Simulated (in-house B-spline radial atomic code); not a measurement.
Configurations of neutral hassium, with energies counted from [Rn] 5f14 (6d3/2)4 (6d5/2)2 7s2. Level of theory: Dirac-Hartree-Fock, average of each configuration as written, Fermi nucleus of rms radius 5.96664 fm; calculated with a B-spline radial code for spherical atoms. Energies include first-order Breit, QED and recoil terms.

Occupations are held fixed; configurations that lie above the ionisation limit could autoionise.

```json
{"configuration": "[Rn] 5f14 (6d3/2)2 (6d5/2)4 7s2", "E - E(ref) (eV)": "3.205", "highest orbital": "6d5/2", "its <r> (bohr)": "2.122"}
{"configuration": "[Rn] 5f14 (6d5/2)6 7s2", "E - E(ref) (eV)": "5.5382", "highest orbital": "6d5/2", "its <r> (bohr)": "2.09"}
{"configuration": "[Rn] 5f14 (5g7/2)1 (6d3/2)4 (6d5/2)1 7s2", "E - E(ref) (eV)": "6.3671", "highest orbital": "5g7/2", "its <r> (bohr)": "27.5"}
{"configuration": "[Rn] 5f14 (6d3/2)2 (6d5/2)3 7s2 10s1", "E - E(ref) (eV)": "9.9814", "highest orbital": "10s1/2", "its <r> (bohr)": "28.81"}
{"configuration": "[Rn] (5f5/2)6 (5f7/2)7 (6d5/2)6 7s2 (10p1/2)1", "E - E(ref) (eV)": "52.854", "highest orbital": "10p1/2", "its <r> (bohr)": "34.43"}
{"configuration": "[Rn] (5f5/2)5 (5f7/2)8 (6d5/2)6 7s2 8s1", "E - E(ref) (eV)": "54.696", "highest orbital": "8s1/2", "its <r> (bohr)": "8.347"}
```

Problem. Order these further configurations by energy, lowest first.
A. [Rn] 5f14 (6d3/2)4 (6d5/2)2 7s1 (9d3/2)1
B. [Rn] 5f14 (6d3/2)4 (6d5/2)1 7s2 (9d3/2)1
C. [Rn] 5f14 (6d5/2)6 (6f7/2)1 7s1
D. [Rn] (5f5/2)5 (5f7/2)8 (6d3/2)1 (6d5/2)5 7s2 (7g9/2)1
E. [Xe] 4f14 5d10 5f14 6s2 (6p1/2)1 (6p3/2)4 (6d3/2)2 (6d5/2)4 7s2 11s1

Solution. B (6.3804 eV), A (8.5528 eV), C (14.181 eV), D (55.664 eV), E (81.779 eV).

Problem. How far above the reference does [Rn] 5f14 (6d3/2)3 (6d5/2)3 7s2 lie?

Solution. 1.7092 eV; its least bound orbital is 6d5/2 with <r> = 2.142 bohr.

Run times: 13 timed runs behind this took 3.2 to 15 s of wall time each (median 9.8 s), on one thread (processor not recorded).
